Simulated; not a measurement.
A set of 12 reactions (substitution), with CCSD(T)/CBS values in kJ/mol:

```tsv
reaction	ΔE
`CC(C)BO` + `FC1BN1` → `CN1BC1F` + `CCBO`	9.0
`[CH3][GaH][CH3]` + `FB[SeH]` → `C[Se]BF` + `[CH3][GaH2]`	39.9
`CO[SiH](F)S[SiH2]Cl` + `C[NH][SnH2][OH]` → `C[N](C)[SnH2][OH]` + `O[SiH](F)S[SiH2]Cl`	-28.4
`BC1(C)CC1` + HI → `CC1(I)CC1` + BH₃	66.3
`C=CCCl` + `OCO` → `C=COCO` + `CCl`	33.9
`CB(C)CCl` + HBr → `ClCBr` + `CBC`	76.8
`CC(C)[O][InH2]` + `NC([SiH3])S` → `CNC([SiH3])S` + `CC[O][InH2]`	49.8
`C=C[CH2][GeH2][F]` + `OB(O)O` → `C=CCOB(O)O` + `[F][GeH3]`	89.5
`[F][AlH][CH2][SiH3]` + `[OH][SbH2]` → `[SiH3]C[O][SbH2]` + `[F][AlH2]`	131.9
`C=CO[Si](Cl)(Cl)Cl` + `OCO` → `C=COCO` + `O[Si](Cl)(Cl)Cl`	-8.5
`F[SiH]([SiH3])[CH2][AlH2]` + `BO` → `BO[CH2][AlH2]` + `F[SiH2][SiH3]`	143.6
`C=CC(C)(C)C` + `[CH3][Al]([F])[SH]` → `C[S][Al]([CH3])[F]` + `C=CC(C)C`	31.7
```

Program: an electronic-structure code. Geometries: PBE0-D4/def2-TZVP. ΔE: electronic, gas phase. CCSD(T)/CBS is the MP2 limit (def2-TZVPP, def2-QZVPP) plus CCSD(T) − MP2 in def2-TZVPP, frozen cores. This one scheme is used for every species. DFT in def2-TZVPP. B3LYP here is the variant with VWN-RPA as its local correlation; programs differ in this. Elements past krypton have def2 core potentials. For Br, Ga, Ge, I, In, Sb, Se, Sn outer-core shells are correlated without core-valence functions, which leaves a few kJ/mol of doubt a bond. Scalar relativity is left out up to krypton. One conformer a species, not always the lowest.

(1) Give the mean, mean absolute and largest difference (level minus CCSD(T)/CBS, kJ/mol) for: r2SCAN-D4, PBE0-D4, ωB97M-V, B2PLYP, PBE, r2SCAN, PBE0, B3LYP, MP2/def2-TZVPP, SCS-MP2/def2-TZVPP, CCSD(T)/def2-TZVPP, HF/def2-QZVPP, MP2/def2-QZVPP, SCS-MP2/def2-QZVPP. (Estimate.)

The largest T1 diagnostic in the set is 0.016, for `CC[O][InH2]` (customary mark 0.02).

CCSD(T)/CBS is a level of theory with its own doubt, and the functionals carry their triple-zeta basis error, so these figures describe this set and don't rank the functionals.

Answers

(1) The calculation gave: 
```json
{"level": "r2SCAN-D4", "mean": "-0.9", "mean absolute": "4.7", "largest": "12.7"}
{"level": "PBE0-D4", "mean": "-1.2", "mean absolute": "4.2", "largest": "11.4"}
{"level": "ωB97M-V", "mean": "-0.8", "mean absolute": "3.1", "largest": "9.3"}
{"level": "B2PLYP", "mean": "-3.6", "mean absolute": "5.6", "largest": "-14.4"}
{"level": "PBE", "mean": "-4.0", "mean absolute": "7.3", "largest": "15.1"}
{"level": "r2SCAN", "mean": "-1.3", "mean absolute": "5.0", "largest": "13.1"}
{"level": "PBE0", "mean": "-2.0", "mean absolute": "5.6", "largest": "14.3"}
{"level": "B3LYP", "mean": "-6.0", "mean absolute": "9.7", "largest": "-25.2"}
{"level": "MP2/def2-TZVPP", "mean": "1.2", "mean absolute": "2.9", "largest": "6.0"}
{"level": "SCS-MP2/def2-TZVPP", "mean": "-2.2", "mean absolute": "2.9", "largest": "-7.9"}
{"level": "CCSD(T)/def2-TZVPP", "mean": "-0.5", "mean absolute": "2.1", "largest": "-3.8"}
{"level": "HF/def2-QZVPP", "mean": "-7.3", "mean absolute": "10.7", "largest": "-37.0"}
{"level": "MP2/def2-QZVPP", "mean": "1.3", "mean absolute": "3.3", "largest": "7.6"}
{"level": "SCS-MP2/def2-QZVPP", "mean": "-2.0", "mean absolute": "2.4", "largest": "-6.7"}
```

Wall-clock times of runs on species here (2 to 18 atoms): PBE0-D4/def2-TZVPP single point (46 runs), 0.3 to 20 s each on 2 to 4 threads, plus one NVIDIA H100 GPU for 7 of the runs; CCSD(T)/def2-QZVPP single point (8 runs), 2.6 to 37 s each on 2 to 4 threads, plus one NVIDIA H100 GPU for 2 of the runs; B97M-V/def2-TZVPP single point (30 runs), 0.9 to 24 s each on 2 to 4 threads, plus one NVIDIA H100 GPU for 2 of the runs; MP2/def2-QZVPP single point (38 runs), 3.3 s to 2.3 min each on 2 to 4 threads, plus one NVIDIA H100 GPU for 8 of the runs; PBE0-D4/def2-TZVP relaxation (46 runs), 1.4 s to 2.8 min each on 2 to 4 threads, plus one NVIDIA H100 GPU for 7 of the runs; PBE0-D4/def2-TZVP vibrational analysis (29 runs), 3 s to 9.2 min each on 2 to 4 threads, plus one NVIDIA H100 GPU for one of the runs. They ran on various AMD EPYC, Arm Neoverse and Intel Xeon processors (where recorded). Some hosts and some GPUs were shared with other jobs. The program was a development build.
